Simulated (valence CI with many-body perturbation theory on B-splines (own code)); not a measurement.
# Hs CIII: electric-dipole lines

Level of theory: valence CI with perturbative core correlation (CI+MBPT): four valence electrons over a frozen Dirac-Fock core [He], a basis of 11 s, 11 p, 10 d, 8 f, 5 g, 2 h functions for each j, with the one-electron correlation potential Σ1 (screened to all orders), the two-electron term Σ2, the three-electron term Σ3, Breit, model QED; selected single and double excitations, second order for the rest, scaled by the run's own slope (own B-spline code, finite nucleus).

The last digits are not significant, and no measured levels were compared; by estimate large intervals hold to a few tenths of a per cent, small ones and those within an open d or f shell to about a per cent. Among the levels kept, up to 1400 cm⁻¹ of a level comes from second order outside the variational space, and about a tenth of that is noise between levels of different J, which matters for small intervals.

Lines 101 to 150 of 600 in falling wavelength, among levels below 330890 × 10³ cm⁻¹, chosen from the strongest by gf and those to the six lowest levels. Wavelengths and rates use the calculated energies. Electric multipoles are in the length gauge, E1 and E2 with the static RPA response of the core. Weak lines are less certain than strong ones. Lines between different terms over intervals too small for the method are left out, as are lines whose strength nearly cancels. The highest levels of a list are the least certain.

Levels are named by their leading jj configuration (3d3/2^4 stands for four electrons in 3d with j = 3/2), which in mixed levels can hold well under half, so a name can repeat and another be missing. Letters in brackets count levels of one name in rising energy.

```csv
λ vac (nm),Upper,Lower,A (s⁻¹),S (a.u.)
0.4365,(2s 2p1/2^2 3d3/2) J=1,(2s 2p1/2^2 3p1/2) J=1,2.22e+13,2.73e-03
0.4362,(2s 2p1/2^2 3d3/2) J=2,(2s 2p1/2^2 3p1/2) J=1,6.51e+13,1.33e-02
0.4359,(2s^2 2p3/2 3d3/2) J=3,(2s^2 2p3/2 3p1/2) J=2,6.37e+13,1.82e-02
0.4355,(2p1/2^2 2p3/2 3d3/2) J=3,(2p1/2^2 2p3/2 3p1/2) J=2,6.60e+13,1.88e-02
0.4352,(2s 2p1/2 2p3/2 3d3/2) J=2 [a],(2s 2p1/2 2p3/2 3p1/2) J=2 [a],2.98e+13,6.06e-03
0.4351,(2s^2 2p1/2 5p1/2) J=1,(2s^2 2p1/2 4d3/2) J=1,1.35e+13,1.64e-03
0.4351,(2s 2p1/2 2p3/2 3p3/2) J=1 [a],(2s 2p1/2 2p3/2 3s) J=1 [a],5.37e+13,6.55e-03
0.4348,(2p1/2^2 2p3/2 3p3/2) J=3,(2p1/2^2 2p3/2 3s) J=2,7.88e+13,2.24e-02
0.4347,(2s^2 2p3/2 3d3/2) J=1,(2s^2 2p3/2 3p1/2) J=1,5.27e+13,6.41e-03
0.4344,(2s^2 2p3/2 3d3/2) J=1,(2s^2 2p3/2 3p1/2) J=2,1.09e+13,1.32e-03
0.4343,(2p1/2^2 2p3/2 3d3/2) J=1,(2p1/2^2 2p3/2 3p1/2) J=1,5.52e+13,6.69e-03
0.4343,(2p1/2^2 2p3/2 3p3/2) J=1,(2p1/2^2 2p3/2 3s) J=2,1.43e+13,1.73e-03
0.4342,(2s^2 2p1/2 3d3/2) J=2,(2s^2 2p1/2 3p1/2) J=1,6.58e+13,1.33e-02
0.4340,(2s 2p1/2 2p3/2 3d3/2) J=2 [c],(2s 2p1/2 2p3/2 3p1/2) J=1 [b],4.56e+13,9.20e-03
0.4339,(2s 2p1/2 2p3/2 3p3/2) J=3 [c],(2s 2p1/2 2p3/2 3s) J=2 [c],8.00e+13,2.26e-02
0.4339,(2p1/2^2 2p3/2 3d3/2) J=1,(2p1/2^2 2p3/2 3p1/2) J=2,1.14e+13,1.37e-03
0.4339,(2s 2p1/2 2p3/2 3d3/2) J=2 [a],(2s 2p1/2 2p3/2 3p1/2) J=1 [a],3.26e+13,6.58e-03
0.4338,(2s 2p1/2 2p3/2 3p3/2) J=2 [c],(2s 2p1/2 2p3/2 3s) J=1 [c],7.42e+13,1.49e-02
0.4338,(2s 2p1/2 2p3/2 3d3/2) J=3 [a],(2s 2p1/2 2p3/2 3p1/2) J=2 [a],5.70e+13,1.61e-02
0.4338,(2s 2p1/2 2p3/2 3d3/2) J=2 [c],(2s 2p1/2 2p3/2 3p1/2) J=2 [c],1.81e+13,3.64e-03
0.4338,(2s 2p1/2 2p3/2 3d3/2) J=3 [c],(2s 2p1/2 2p3/2 3p1/2) J=2 [c],6.38e+13,1.80e-02
0.4337,(2s 2p1/2 2p3/2 3p3/2) J=2 [a],(2s 2p1/2^2 4s) J=1,7.14e+12,1.44e-03
0.4336,(2s 2p1/2 2p3/2 3d3/2) J=1 [a],(2s 2p1/2 2p3/2 3p1/2) J=2 [a],9.74e+12,1.18e-03
0.4335,(2s 2p1/2 2p3/2 3p3/2) J=2 [b],(2s 2p1/2 2p3/2 3s) J=2 [b],4.44e+13,8.92e-03
0.4334,(2s^2 2p1/2 5p1/2) J=1,(2s^2 2p1/2 4d3/2) J=2,6.57e+13,7.92e-03
0.4332,(2s 2p1/2 2p3/2 3p3/2) J=2 [c],(2s 2p1/2 2p3/2 3s) J=2 [c],1.20e+13,2.40e-03
0.4329,(2s^2 2p1/2 5p1/2) J=0,(2s^2 2p1/2 4d3/2) J=1,8.08e+13,3.23e-03
0.4328,(2s 2p1/2 2p3/2 3d3/2) J=4,(2s 2p1/2 2p3/2 3p1/2) J=3,6.63e+13,2.39e-02
0.4328,(2s^2 2p3/2 3p3/2) J=1,(2s^2 2p3/2 3s) J=1,7.66e+13,9.19e-03
0.4323,(2s 2p1/2 2p3/2 3d3/2) J=1 [a],(2s 2p1/2 2p3/2 3p1/2) J=1 [a],5.58e+13,6.68e-03
0.4322,(2s^2 2p3/2 3d3/2) J=0,(2s^2 2p3/2 3p1/2) J=1,6.45e+13,2.57e-03
0.4319,(2p1/2^2 2p3/2 3d3/2) J=0,(2p1/2^2 2p3/2 3p1/2) J=1,6.77e+13,2.69e-03
0.4319,(2s 2p1/2 2p3/2 3d3/2) J=1 [c],(2s 2p1/2 2p3/2 3p1/2) J=0,4.45e+13,5.31e-03
0.4318,(2s^2 2p1/2 5s) J=1,(2s^2 2p1/2 4p3/2) J=2,1.27e+14,1.51e-02
0.4317,(2s 2p1/2 2p3/2 3p3/2) J=2 [a],(2s 2p1/2 2p3/2 3s) J=1 [a],2.58e+13,5.13e-03
0.4317,(2s^2 2p1/2 5s) J=0,(2s^2 2p1/2 4p3/2) J=1,1.52e+14,6.05e-03
0.4315,(2s 2p1/2 2p3/2 3d3/2) J=1 [c],(2s 2p1/2 2p3/2 3p1/2) J=1 [b],1.13e+13,1.34e-03
0.4315,(2s^2 2p1/2 5s) J=1,(2s^2 2p1/2 4p3/2) J=1,2.53e+13,3.01e-03
0.4314,(2s 2p1/2 2p3/2 3d5/2) J=3 [a],(2p1/2^2 2p3/2 3s) J=2,9.23e+12,2.56e-03
0.4313,(2s 2p1/2 2p3/2 3d3/2) J=3 [b],(2s 2p1/2 2p3/2 3p1/2) J=3,3.06e+13,8.48e-03
0.4310,(2s 2p1/2 2p3/2 3p3/2) J=3 [b],(2s 2p1/2 2p3/2 3s) J=2 [b],3.54e+13,9.79e-03
0.4308,(2s 2p1/2 2p3/2 3d3/2) J=0 [a],(2s 2p1/2 2p3/2 3p1/2) J=1 [a],6.82e+13,2.69e-03
0.4306,(2s^2 2p3/2 3p3/2) J=3,(2s^2 2p3/2 3s) J=2,9.40e+13,2.59e-02
0.4305,(2s 2p1/2 2p3/2 3p3/2) J=4,(2s 2p1/2 2p3/2 3s) J=3,9.37e+13,3.32e-02
0.4303,(2s^2 2p3/2 3p3/2) J=1,(2s^2 2p3/2 3s) J=2,1.59e+13,1.87e-03
0.4303,(2s 2p1/2 2p3/2 3p3/2) J=3 [a],(2s 2p1/2 2p3/2 3s) J=2 [a],9.26e+13,2.55e-02
0.4300,(2s^2 2p1/2 3d3/2) J=1,(2s^2 2p1/2 3p1/2) J=1,2.33e+13,2.74e-03
0.4298,(2s 2p1/2 2p3/2 3p3/2) J=2 [d],(2s 2p1/2 2p3/2 3s) J=1 [c],5.73e+12,1.12e-03
0.4297,(2s 2p1/2 2p3/2 3p3/2) J=1 [b],(2s 2p1/2 2p3/2 3s) J=2 [b],7.21e+13,8.47e-03
0.4296,(2p1/2^2 2p3/2 3p3/2) J=2,(2p1/2^2 2p3/2 3s) J=1,2.95e+13,5.78e-03
```

Run time: a run of the calculation behind this took 1.7 min of wall time on one thread of Arm Neoverse V2. The host was shared, so the time is rough.
